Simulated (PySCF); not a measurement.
The aim was a calculation of FMg, charge +1, singlet, geometry from GFN2-xTB (such geometries of metal compounds can be far from the true shape) with PBE0/aug-cc-pVDZ (PySCF).

The PySCF input:
```python
from pyscf import gto, scf, dft

mol = gto.M(
    atom='''
Mg   -0.00000000   -0.00000000   -1.40969659
F     0.00000000    0.00000000    1.87959545
''',
    basis='aug-cc-pvdz',
    charge=1,
    spin=0,
    verbose=3,
)

mf = dft.RKS(mol)
mf.xc = 'pbe0'
mf.kernel()
```

It wrote (shortened):

```
converged SCF energy = -299.300005335065
```

Find the mistake and give the fix.

Coordinates in bohr were typed where the program reads ångström. The run ends without an error, but with the wrong result: -299.30001 Eh against -299.47647 Eh for the correct input (110.7 kcal/mol). Signs: nuclear repulsion 17.37 Eh in place of 32.83 Eh. Mend: convert the coordinates to ångström or declare the unit.
```diff
     atom='''
-Mg   -0.00000000   -0.00000000   -1.40969659
-F     0.00000000    0.00000000    1.87959545
+Mg   -0.000000   -0.000000   -0.745979
+F     0.000000    0.000000    0.994639
 ''',
```
